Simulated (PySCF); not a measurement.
Metal–ligand bonds in Zn(Cl)1–Y. Isolated molecules, 0 K electronic values unless said otherwise. One relaxed conformer stands for each flexible species; it need not be the lowest. Multiplicities are imposed; where one is given, others were not computed. Strings in code marks are SMILES.

The HOMO–LUMO gap from two functionals at the same geometries (r2SCAN-D4/def2-SVP), both in PySCF: PBE-D3(BJ)/def2-TZVP and B3LYP-D3(BJ)/def2-TZVP. B3LYP has the VWN-RPA correlation part, as in Gaussian. 

| species | PBE-D3(BJ)/def2-TZVP (eV) |
|---|---|
| Y = Br ([Zn(Cl)(Br)]) | 4.85 |
| Y = NH2 | 4.26 |
| Y = OCH3 | 4.01 |
| Y = N(CH3)2 | 3.16 |

Question: What does B3LYP-D3(BJ)/def2-TZVP give for each?

Answer: 
- Y = Br ([Zn(Cl)(Br)]): 6.44
- Y = NH2: 5.91
- Y = OCH3: 5.87
- Y = N(CH3)2: 4.78
Over these rows, drawn at random from the members with no instability flagged (it was tested for open shells, ions and some series alone), PBE minus B3LYP-D3(BJ): mean -1.68 eV, from -1.86 eV to -1.59 eV.
